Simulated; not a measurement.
A structure relaxed at PBE-D4/def2-SVP, charge 0, singlet:

```xyz
29

Hf   -0.5476   -1.2731   -1.2434
C     1.6288    1.5378   -1.6044
C     0.7685    0.7724   -0.6437
C    -0.6093    1.0507   -0.3395
C    -1.4636    2.0915   -1.0030
C    -1.0108    0.1896    0.7404
C    -2.3272    0.2325    1.4582
C     0.1132   -0.6353    1.0902
C     0.1629   -1.6234    2.2181
C     1.2112   -0.2772    0.2331
C     2.5976   -0.8486    0.2929
H     2.1015    2.4008   -1.0875
H     1.0461    1.9343   -2.4572
H     2.4408    0.9136   -2.0236
H    -2.5365    1.8182   -0.9762
H    -1.1807    2.2390   -2.0642
H    -1.3568    3.0747   -0.4943
H    -2.5910   -0.7481    1.8999
H    -2.2869    0.9710    2.2884
H    -3.1561    0.5246    0.7858
H    -0.8321   -2.0642    2.4261
H     0.5055   -1.1276    3.1528
H     0.8583   -2.4577    2.0045
H     2.5910   -1.9115    0.6021
H     3.2206   -0.2889    1.0244
H     3.1105   -0.7879   -0.6873
Cl   -2.9149   -1.4691   -1.3875
Cl    0.2876   -3.4469   -0.7455
Cl    0.1693   -0.7910   -3.4597
```

**Question.** Give its formula, name or SMILES.

**Answer.** HfCp*Cl3 (C₁₀H₁₅Cl₃Hf).

**Question.** Summarise the bond lengths by kind (pairs closer than 1.2 times the sum of covalent radii, bridged metal pairs left out).

**Answer.** 10 × C–C 1.44 to 1.50 Å; 5 × C–Hf 2.49 to 2.51 Å; 3 × Cl–Hf 2.38 Å; 15 × C–H 1.11 Å. The metal has 8 neighbours: C 2.51 Å, C 2.49 Å, C 2.51 Å, C 2.51 Å, C 2.50 Å, Cl 2.38 Å, Cl 2.38 Å, Cl 2.38 Å.

In the def2 sets Hf takes a core potential; there is no spin–orbit coupling. The relaxation made no stability test and no search for a lower SCF solution.

Run time: the PBE-D4/def2-SVP relaxation behind this (29 atoms in its input) took 2 min on 4 threads of Arm Neoverse V1. Command: `dft run in.yaml --threads 4 --pin off --events-out ev --progress --plain --max-ram 6963MiB`. The host was shared, so the time is rough. The program was a development build.
